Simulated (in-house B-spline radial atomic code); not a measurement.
Ionisation energies along the 29-electron series, configuration [Ar] 3d10 4s1, as differences of self-consistent energies. Dirac energy differences include first-order Breit, QED and recoil terms. NIST's values go from ground level to ground level; the uncertainty of those that are theory runs from under 0.1 % in few-electron ions to several per cent in heavy many-electron ones. Computed with a B-spline radial code for spherical atoms: Dirac-Hartree-Fock, average of the configuration, finite nuclei.

For ions that NIST doesn't list, the configuration is carried over from the isoelectronic series.

```tsv
ion	configuration after	ionisation energy (eV)	IE/(q+1)² (eV)	-ε less Coulomb ΔSCF (eV)	Breit and QED recoil part (eV)	tabulated value (eV)	computed minus tabulated (eV)
Cf69+	[Ar] 3d10	5525.1	1.1276	0.30245	-11.238	5520	5
Es70+	[Ar] 3d10	5690.8	1.1289	0.30789	-11.756	5690	1
Fm71+	[Ar] 3d10	5859.9	1.1304	0.31352	-12.292	5860	0
Md72+	[Ar] 3d10	6032.5	1.132	0.31936	-12.849	6030	2
No73+	[Ar] 3d10	6208.6	1.1338	0.32543	-13.427	6210	-1
Lr74+	[Ar] 3d10	6388.2	1.1357	0.33169	-14.022	6390	-2
Rf75+	[Ar] 3d10	6571.5	1.1377	0.33823	-14.641	6570	2
Db76+	[Ar] 3d10	6758.6	1.1399	0.34502	-15.282	6760	-1
Sg77+	[Ar] 3d10	6949.6	1.1423	0.35209	-15.944	6950	0
Bh78+	[Ar] 3d10	7144.6	1.1448	0.35943	-16.63	7140	5
Hs79+	[Ar] 3d10	7343.6	1.1474	0.3671	-17.34	7340	4
Mt80+	[Ar] 3d10	7546.6	1.1502	0.37501	-18.067	7550	-3
Ds81+	[Ar] 3d10	7754.0	1.1532	0.38328	-18.819	7750	4
Rg82+	[Ar] 3d10	7965.9	1.1563	0.39194	-19.599	-	-
Cn83+	[Ar] 3d10	8182.2	1.1596	0.40095	-20.399	-	-
Fl85+	[Ar] 3d10	8629.0	1.1667	0.42017	-22.069	-	-
Mc86+	[Ar] 3d10	8859.9	1.1705	0.43045	-22.94	-	-
Lv87+	[Ar] 3d10	9095.7	1.1745	0.44116	-23.829	-	-
Ts88+	[Ar] 3d10	9336.9	1.1787	0.45239	-24.741	-	-
Og89+	[Ar] 3d10	9583.5	1.1831	0.46414	-25.673	-	-
```

Run times: 40 timed runs behind this needed 0.23 to 0.91 s of wall time each (median 0.53 s), on one thread (processor not recorded).
